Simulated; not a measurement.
All-electron atom: U IV in [Rn] 5f3.

Calculated with a radial shooting solver on a logarithmic mesh with Libxc functionals: non-relativistic Kohn-Sham, r2SCAN, spin-polarised, spherical densities, point nucleus; open shells are filled with parallel spins first (spin-orbit coupling, left out, can overturn this in heavy ions); meta-GGA in the generalised Kohn-Sham scheme; relativity is left out, which matters for an element this heavy.

Energy parts (eV):
| part | energy |
|---|---|
| total | -698455.32 |
| kinetic | 698315.94 |
| electron-nucleus | -1654805.64 |
| Hartree | 269875.93 |
| exchange-correlation | -11841.54 |

Orbitals (lengths in bohr, moments of r in powers of bohr; r(max) is where P^2 peaks):
orbital,occ.,eigenvalue (eV),r(max),<r>,<r^2>
1s down,1,-100574.5,0.01092,0.01644,0.0003610
1s up,1,-100574.5,0.01092,0.01644,0.0003610
2s up,1,-17489.05,0.05903,0.06879,0.005543
2s down,1,-17489.05,0.05903,0.06879,0.005543
2p up,3,-16913.76,0.04571,0.05802,0.004072
2p down,3,-16913.76,0.04571,0.05802,0.004072
3s up,1,-4432.069,0.1595,0.1712,0.03338
3s down,1,-4431.470,0.1595,0.1712,0.03338
3p up,3,-4151.538,0.1495,0.1624,0.03048
3p down,3,-4151.002,0.1495,0.1624,0.03047
3d up,5,-3628.237,0.1167,0.1408,0.02308
3d down,5,-3627.868,0.1167,0.1408,0.02308
4s up,1,-1140.030,0.3477,0.3650,0.1498
4s down,1,-1139.947,0.3478,0.3650,0.1498
4p up,3,-1009.869,0.3446,0.3646,0.1505
4p down,3,-1009.759,0.3446,0.3647,0.1505
4d up,5,-767.8102,0.3324,0.3613,0.1499
4d down,5,-767.6221,0.3324,0.3613,0.1499
4f up,7,-434.0426,0.2831,0.3488,0.1420
4f down,7,-433.6427,0.2832,0.3488,0.1419
5s up,1,-268.1671,0.7185,0.7581,0.6409
5s down,1,-266.1611,0.7171,0.7562,0.6377
5p up,3,-217.8610,0.7409,0.7909,0.7006
5p down,3,-215.6799,0.7393,0.7887,0.6969
5d up,5,-130.1569,0.7972,0.8810,0.8797
5d down,5,-127.6459,0.7953,0.8786,0.8756
6s up,1,-59.2736,1.538,1.669,3.099
6s down,1,-57.6237,1.549,1.692,3.185
6p up,3,-44.7539,1.676,1.845,3.797
6p down,3,-43.4552,1.691,1.872,3.909
5f up,3,-32.4272,0.9925,1.268,1.919
5f down,0,-29.8604,0.9896,1.289,1.995

The highest occupied level is 5f up at -32.427 eV. The spin density at the nucleus is 0.183 e/bohr^3 (1s 0.003, 2s -0.110, 3s -0.714, 4s 0.677, 5s -3.601, 6s 3.929). The electron density at the nucleus is 5.62e+05 e/bohr^3. The density falls to 0.001 e/bohr^3 at r = 3.63 bohr. For comparison, the ionisation energy in NIST's Atomic Spectra Database is 37 eV (measured). In exact Kohn-Sham theory the highest level is minus the ionisation energy, but local and semilocal functionals leave it too shallow, through self-interaction and a potential that decays too fast; potentials with the right tail come closer. Virial ratio -V/T = 2.00020. Summed over all electrons, <r^2> = 54.61 bohr^2, which gives a Langevin (diamagnetic) susceptibility term of -43.3 x 10^-6 cm^3/mol.

The calculation behind this took 0.31 s (wall time) on one thread (processor not recorded).
